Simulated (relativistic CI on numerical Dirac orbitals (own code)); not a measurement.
# Line list: Electric-dipole lines, Lr37+

Calculated at this level of theory: Dirac-Coulomb-Breit CI, orbitals from a KLI potential per configuration, model QED (radiative potential, 1s self-energy scaled to tabulated hydrogen-like ionisation energies), unscaled Slater integrals (own radial code, finite nucleus).

Configurations in the expansion (outside the closed core [Kr] 4d10): 4f14 5s2 5p4, 4f14 5s 5p5, 4f14 5s2 5p3 5d, 4f14 5p6, 4f14 5s2 5p3 5f, 4f14 5s 5p4 5d, 4f14 5s2 5p3 5g, 4f14 5s 5p4 5f, 4f13 5s2 5p5, 4f14 5p5 5d, 4f14 5s2 5p2 5d 5f, 4f14 5s 5p4 5g, 4f14 5s 5p3 5d2, 4f14 5s2 5p3 6s, 4f14 5s2 5p3 6p, 4f14 5p5 5f, 4f14 5p5 6s, 4f14 5s2 5p2 5f 6s, 4f14 5s 5p3 5d 6s, 4f13 5s2 5p4 5d, 4f14 5s 5p4 6s, 4f14 5s2 5p3 6d, 4f14 5s2 5p2 5d2, 4f14 5s2 5p 5d3, 4f14 5s2 5p 5d2 5f, 4f14 5s 5p2 5d3, 4f14 5s2 5p 5d2 5g, 4f14 5s 5p2 5d2 5f, 4f14 5p4 5d2, 4f14 5p3 5d3, 4f14 5p3 5d2 5f, 4f14 5p3 5d2 5g, 4f14 5s2 5p2 6s2, 4f14 5s2 5p 5d 6s2, 4f14 5s2 5p 5f 6s2, 4f14 5s 5p2 5d 6s2, 4f14 5s2 5p 5g 6s2, 4f14 5s 5p2 5f 6s2. Double excitations out of closed p, d and f shells are left out; levels of such configurations are missing from the list, as are those of other unlisted configurations, and high levels can miss mixing partners. These lack a partner that the ground configuration has and come out too high: 4f13 5s2 5p4 5d, 4f14 5s 5p4 5g, 4f14 5s2 5p3 6s, 4f14 5s2 5p3 6p, 4f14 5s 5p4 6s.

```tsv
λ vac (Å)	Lower	Upper	A (s⁻¹)	E lower (eV)	E upper (eV)
41.160	4f14 5s2 5p3 5d 3F°_3 [6]	4f14 5s2 5p2 5d2 3D_2 [90]	3.43e+12	140.363	441.585
41.168	4f14 5s2 5p3 5d 3F°_3 [6]	4f14 5s2 5p2 5d2 3F_3 [89]	5.41e+12	140.363	441.531
41.226	4f14 5s2 5p3 5d 3F°_4 [9]	4f14 5s2 5p2 5d2 3D_3 [118]	3.99e+12	164.127	464.873
41.350	4f14 5s2 5p2 5d2 1G_4 [32]	4f14 5s2 5p 5d3 1G°_4 [371]	4.86e+12	311.161	611.001
41.540	4f14 5s2 5p3 5d 3D°_2 [10]	4f14 5s2 5p2 5d2 1F_3 [121]	3.60e+12	167.478	465.950
41.553	4f14 5s2 5p3 5d 3F°_4 [9]	4f14 5s2 5p2 5d2 3F_4 [115]	4.35e+12	164.127	462.500
41.600	4f14 5s2 5p3 5d 3F°_4 [9]	4f14 5s2 5p2 5d2 3G_5 [113]	3.65e+12	164.127	462.166
41.614	4f14 5s2 5p4 3P_2 [1]	4f14 5s2 5p3 5d 3S°_1 [25]	4.53e+12	0.000	297.940
41.715	4f14 5s2 5p3 5d 3D°_3 [11]	4f14 5s2 5p2 5d2 3F_3 [125]	3.93e+12	176.066	473.281
41.732	4f14 5s2 5p4 3P_2 [1]	4f14 5s2 5p3 5d 3P°_2 [24]	4.03e+12	0.000	297.095
41.763	4f14 5s2 5p4 1S_0 [2]	4f14 5s2 5p3 5d 3D°_1 [27]	4.04e+12	7.133	304.007
41.834	4f14 5s2 5p4 3P_2 [1]	4f14 5s2 5p3 5d 3D°_3 [23]	3.74e+12	0.000	296.371
42.053	4f14 5s2 5p3 5d 3D°_3 [11]	4f14 5s2 5p2 5d2 3F_4 [124]	3.33e+12	176.066	470.897
42.235	4f14 5s2 5p4 1D_2 [8]	4f14 5s2 5p3 5d 1F°_3 [92]	2.93e+12	149.660	443.220
49.316	4f14 5s2 5p2 5d2 3F_2 [15]	4f14 5s 5p3 5d2 3G°_3 [223]	2.82e+12	278.388	529.797
60.899	4f14 5s2 5p3 5d 3F°_3 [6]	4f14 5s2 5p3 5f 3G_4 [48]	9.25e+11	140.363	343.954
67.058	4f14 5s2 5p3 5d 3F°_4 [9]	4f14 5s2 5p3 5f 3G_5 [50]	7.03e+11	164.127	349.018
67.694	4f14 5s2 5p3 5d 3D°_3 [11]	4f14 5s2 5p3 5f 3F_4 [54]	1.22e+12	176.066	359.220
69.437	4f14 5s2 5p4 1D_2 [8]	4f14 5s2 5p3 5d 1F°_3 [42]	1.25e+12	149.660	328.215
70.419	4f14 5s2 5p4 3P_2 [1]	4f14 5s2 5p3 5d 3D°_3 [11]	9.72e+11	0.000	176.066
```

Terms are leading LS components. Brackets give the number of a level in order of energy, since labels repeat. The list gives strong lines, with weight on those to low levels, without lines whose two gauges differ by over a factor of 2.5, among the lowest 400 of 9325 levels, so that lines to higher ones, which can be the strongest, are missing. Levels whose partners in the same complex of configurations lie outside the list can be far off, and so can their lines. Rates are taken at the computed energies, electric ones in the length gauge.

At this charge energies of transitions that change n are usually good to better than 1 %, and those within a shell (Δn = 0) to a few per cent.

LS names give the leading component of a level, which can be under half, so a name can repeat, a term be missing and a line seem to break the LS rules.

Timing: the calculation behind this took 20 s (wall time) on one thread of Arm Neoverse V1. The host was shared, so the time is rough.
